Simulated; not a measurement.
Fe5+, configuration [Ar] 3d(3/2: 2, 5/2: 0) 4s1 (not the ground configuration).

Method: Dirac Kohn-Sham, BLYP, spin-unpolarised, spherical densities, finite nucleus; Fermi nuclear charge, rms radius 3.7377 fm; computed with a radial shooting solver on a logarithmic mesh with Libxc functionals.

Energy parts (eV):
total: -34417.215
kinetic: 34907.094
electron-nucleus: -80356.941
Hartree: 12470.832
exchange-correlation: -1438.200

Orbitals (lengths in bohr, moments of r in powers of bohr; r(90%) holds 90 % of the orbital's charge):
orbital  occ.  eigenvalue (eV)     <r^2>  r(90%)   <1/r>
1s1/2       2        -7098.202  0.004596   0.104   25.98
2s1/2       2        -921.5644   0.08401   0.414   5.580
2p1/2       2        -808.6396   0.06702   0.383   5.525
2p3/2       4        -796.1636   0.06864   0.387   5.427
3s1/2       2        -185.4341    0.6881    1.15   1.837
3p1/2       2        -151.6442    0.7335    1.20   1.734
3p3/2       4        -149.8572    0.7467    1.21   1.713
3d3/2       2         -95.3472    0.8364    1.34   1.497
3d5/2       0         -95.1060    0.8406    1.34   1.492
4s1/2       1         -61.1987     4.013    2.71  0.7193

The highest occupied level is 4s1/2 at -61.199 eV. The configuration is held as typed, so some empty levels lie below it. The electron density at the nucleus is 1.513e+04 e/bohr^3. The density falls to 0.001 e/bohr^3 at r = 3.04 bohr. Summed over all electrons, <r^2> = 12.10 bohr^2, which gives a Langevin (diamagnetic) susceptibility term of -9.58 x 10^-6 cm^3/mol.

The calculation behind this took 0.12 s of wall time on one thread (processor not recorded).
